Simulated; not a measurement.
Consider the substitution at a C–B bond: `CSB(C)O` + `[F][Al]([F])[SH]` → `C[S][Al]([F])[F]` + `CSBO`.

Computed with an electronic-structure code on PBE0-D4/def2-TZVP structures; ΔE is electronic, products minus reactants. CCSD(T)/CBS is the MP2 limit (def2-TZVPP, def2-QZVPP) plus CCSD(T) − MP2 in def2-TZVPP, frozen cores. DFT in def2-TZVPP. B3LYP here is the variant with VWN-RPA as its local correlation; programs differ in this. Each species was taken in one conformer, which may not be the lowest.

```
             level  ΔE (kJ/mol)  difference from CCSD(T)/CBS
       LDA (SPW92)         73.9                          3.4
            PBE-D4         66.9                         -3.6
         revPBE-D4         66.8                         -3.7
         r2SCAN-D4         72.7                          2.2
          B3LYP-D4         67.4                         -3.1
        r2SCANh-D4         73.0                          2.5
      CAM-B3LYP-D4         70.4                         -0.1
           ωB97X-V         69.1                         -1.4
           ωB97M-V         71.1                          0.6
          PBE-QIDH         71.4                          0.9
            r2SCAN         72.1                          1.6
             B3LYP         65.0                         -5.5
         CAM-B3LYP         69.0                         -1.5
RPA@PBE/def2-TZVPP         67.0                         -3.5
       HF/def2-SVP         75.4                          4.9
CCSD(T)/def2-TZVPP         72.1                          1.6
       CCSD(T)/CBS         70.5                            0
```

Problem. What do rigid-rotor, harmonic-oscillator terms from PBE0-D4/def2-TZVP frequencies (298.15 K, 1 bar) make of the CCSD(T)/CBS value? (Estimate.)

Solution. The calculation gave: ΔZPE = +3.8 kJ/mol, ΔH = +74.7 kJ/mol, ΔS = 13 J/(mol·K), ΔG = +70.9 kJ/mol. Modes under 50 cm⁻¹ make the entropy rough.

Largest T1 diagnostic among the species: 0.013.

At CCSD(T), def2-SVP lies +4.5 kJ/mol from the extrapolated value and def2-TZVPP +1.6 kJ/mol. In def2-TZVPP, CCSD(T) changes the Hartree–Fock value by +5.3 kJ/mol (the triples alone add −0.6 kJ/mol) and MP2 changes it by +5.9 kJ/mol. Leaving LDA and LC-ωPBE aside and taking each functional with its dispersion term where it has one, the values, not all of them listed here, spread over 11.9 kJ/mol, from BLYP-D4 to B97M-V. LDA lies +8.6 kJ/mol from PBE without D4.

CCSD(T)/CBS has its own doubt, a few kJ/mol and more with outer-core shells, so smaller differences from it don't rank the levels.

Wall times of runs on species here (5 to 12 atoms): revPBE-D4/def2-TZVPP single point (4 runs), 0.7 to 4.7 s each; LC-wPBE/def2-TZVPP single point (2 runs), 2.3 to 3.1 s each; B3LYP-D4/def2-TZVPP single point (4 runs), 1.4 to 11 s each; wB97X-V/def2-TZVPP single point (4 runs), 2.8 to 19 s each; MP2/def2-QZVPP single point (4 runs), 5.5 to 42 s each; PBE0-D4/def2-TZVP vibrational analysis (4 runs), 26 s to 4.4 min each. They ran on 2 to 4 threads of Arm Neoverse V1 or Arm Neoverse V2 (where recorded). Some hosts were shared with other jobs. The program was a development build.
